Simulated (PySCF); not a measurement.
C$_{3}$H$_{9}$Al, charge +1, doublet, geometry from GFN2-xTB (such geometries of metal compounds can be far from the true shape) (a state made from the parent by changing its charge; the spin is typed, not shown lowest); PBE0/6-31G, ddCOSMO(methanol) run with PySCF.

The PySCF input:
```python
from pyscf import gto, scf, dft, solvent

mol = gto.Mole()
mol.atom = '''
    Al   -0.11446172   -0.10940465   -0.01753769
    C    -1.49979537   -1.50778230   -0.16361042
    H    -1.86089450   -1.59921117   -1.19653186
    H    -2.36761923   -1.28415976    0.46986154
    H    -1.10113011   -2.48218764    0.14955772
    C     0.09120760    1.68536529   -0.95856661
    H     1.10890985    1.76911991   -1.35021528
    H    -0.09634888    2.48298583   -0.23549792
    H    -0.63939284    1.72991558   -1.76839092
    C     1.55967924   -0.03224286    1.14475683
    H     1.61596175    0.94678499    1.62780941
    H     2.43346165   -0.18571649    0.50690658
    H     1.48850597   -0.82731147    1.88901192
'''
mol.basis = '6-31g'
mol.charge = 1
mol.spin = 1
mol.verbose = 4
mol.build()

mf = dft.UKS(mol)
mf.xc = 'pbe0'
mf = mf.ddCOSMO()
mf.with_solvent.eps = 32.613
mf.kernel()
mf.analyze()
```

Output, abridged:

```
PySCF version 2.14.0

[INPUT] verbose = 4
[INPUT] num. atoms = 13
[INPUT] num. electrons = 39
[INPUT] charge = 1
[INPUT] spin (= nelec alpha-beta = 2S) = 1
[INPUT] symmetry False subgroup None
[INPUT] Mole.unit = angstrom
[INPUT] Symbol           X                Y                Z      unit          X                Y                Z       unit  Magmom
[...]
nuclear repulsion = 148.907336020869
number of shells = 40
number of NR pGTOs = 148
number of NR cGTOs = 58
basis = 6-31g
ecp = {}

******** <class 'pyscf.solvent._attach_solvent.ddCOSMOUKS'> ********
method = ddCOSMOUKS
initial guess = minao
damping factor = 0
level_shift factor = 0
DIIS = <class 'pyscf.scf.diis.CDIIS'>
diis_start_cycle = 1
diis_space = 8
diis_damp = 0
SCF conv_tol = 1e-09
SCF conv_tol_grad = None
SCF max_cycles = 50
direct_scf = True
direct_scf_tol = 1e-13
number electrons alpha = 20  beta = 19
XC library pyscf.dft.libxc version 7.1.2
    S. Lehtola, C. Steigemann, M. J. T. Oliveira, and M. A. L. Marques,  SoftwareX 7, 1–5 (2018)
XC functionals = pbe0
    C. Adamo and V. Barone,  J. Chem. Phys. 110, 6158 (1999)
    M. Ernzerhof and G. E. Scuseria,  J. Chem. Phys. 110, 5029 (1999)
radial grids:
    Treutler-Ahlrichs [JCP 102, 346 (1995); DOI:10.1063/1.469408] (M4) radial grids

becke partition: Becke, JCP 88, 2547 (1988); DOI:10.1063/1.454033
pruning grids: <function nwchem_prune>
grids dens level: 3
symmetrized grids: False
atomic radii adjust function: <function treutler_atomic_radii_adjust>
small_rho_cutoff = 0
******** <class 'pyscf.solvent.ddcosmo.ddCOSMO'> ********
lebedev_order = 17 (110 grids per sphere)
lmax = 6
eta = 0.1
eps = 32.613
frozen = False
equilibrium_solvation = False
radial grids:
    Treutler-Ahlrichs [JCP 102, 346 (1995); DOI:10.1063/1.469408] (M4) radial grids

becke partition: Becke, JCP 88, 2547 (1988); DOI:10.1063/1.454033
pruning grids: <function nwchem_prune>
grids dens level: 3
symmetrized grids: False
atomic radii adjust function: <function treutler_atomic_radii_adjust>
Set gradient conv threshold to 3.16228e-05
tot grids = 149808
tot grids = 149806
ddCOSMO E_diel = -0.00021644724938937
Solvent Energy = -0.00021644724938937
init E= -361.64586500454

ddCOSMO E_diel = -0.0887241037177611
Solvent Energy = -0.0887241037177611
cycle= 1 E= -361.571294631859  delta_E= 0.0746  |g|= 0.26  |ddm|= 1.97
ddCOSMO E_diel = -0.0831513627367303
Solvent Energy = -0.0831513627367303
cycle= 2 E= -361.570313834601  delta_E= 0.000981  |g|= 0.269  |ddm|= 0.536
[...]
converged SCF energy = -361.612568955968  <S^2> = 0.75977438  2S+1 = 2.0097506
Total Energy =                        -361.612568955968413
[...]
spin_pop of  5 C 3px       0.00004
spin_pop of  5 C 3py       0.00001
spin_pop of  5 C 3pz       0.00004
spin_pop of  6 H 1s       -0.01099
spin_pop of  6 H 2s        0.00003
spin_pop of  7 H 1s       -0.00771
spin_pop of  7 H 2s        0.00006
spin_pop of  8 H 1s        0.01710
spin_pop of  8 H 2s        0.00026
spin_pop of  9 C 1s       -0.00000
spin_pop of  9 C 2s        0.03104
spin_pop of  9 C 3s        0.00049
spin_pop of  9 C 2px       0.26963
spin_pop of  9 C 2py       0.01102
spin_pop of  9 C 2pz       0.15697
spin_pop of  9 C 3px      -0.00001
spin_pop of  9 C 3py       0.00006
spin_pop of  9 C 3pz       0.00003
spin_pop of  10 H 1s       -0.01136
spin_pop of  10 H 2s        0.00003
spin_pop of  11 H 1s       -0.00730
spin_pop of  11 H 2s        0.00006
spin_pop of  12 H 1s        0.01648
spin_pop of  12 H 2s        0.00026
 ** Mulliken Spin Density (per atom)  **
spin density of  0 Al =      0.09026
spin density of  1 C =     -0.01959
spin density of  2 H =      0.00356
spin density of  3 H =      0.00018
spin density of  4 H =      0.00429
spin density of  5 C =      0.45518
spin density of  6 H =     -0.01097
spin density of  7 H =     -0.00765
spin density of  8 H =      0.01736
spin density of  9 C =      0.46922
spin density of  10 H =     -0.01133
spin density of  11 H =     -0.00724
spin density of  12 H =      0.01674
 ** Mulliken pop alpha/beta on meta-lowdin orthogonal AOs **
 ** Mulliken pop       alpha | beta **
In total            20.00000 | 19.00000
 ** Mulliken atomic charges   ( Nelec_alpha | Nelec_beta ) **
charge of  0Al =      0.95425  (     6.06800      5.97775 )
charge of  1C =     -0.59759  (     3.28900      3.30859 )
charge of  2H =      0.15208  (     0.42574      0.42218 )
charge of  3H =      0.15379  (     0.42319      0.42302 )
charge of  4H =      0.15171  (     0.42629      0.42200 )
charge of  5C =     -0.45241  (     3.45380      2.99862 )
charge of  6H =      0.17564  (     0.40669      0.41766 )
charge of  7H =      0.17930  (     0.40652      0.41418 )
charge of  8H =      0.18683  (     0.41527      0.39790 )
charge of  9C =     -0.44793  (     3.45858      2.98935 )
charge of  10H =      0.17615  (     0.40626      0.41759 )
charge of  11H =      0.18049  (     0.40613      0.41337 )
charge of  12H =      0.18769  (     0.41452      0.39779 )

WARN: System has nonzero charge 1; the dipole moment is origin-dependent.
Location of origin: [0. 0. 0.]

Dipole moment(X, Y, Z, Debye):  1.40430,  1.37587,  0.17659
```
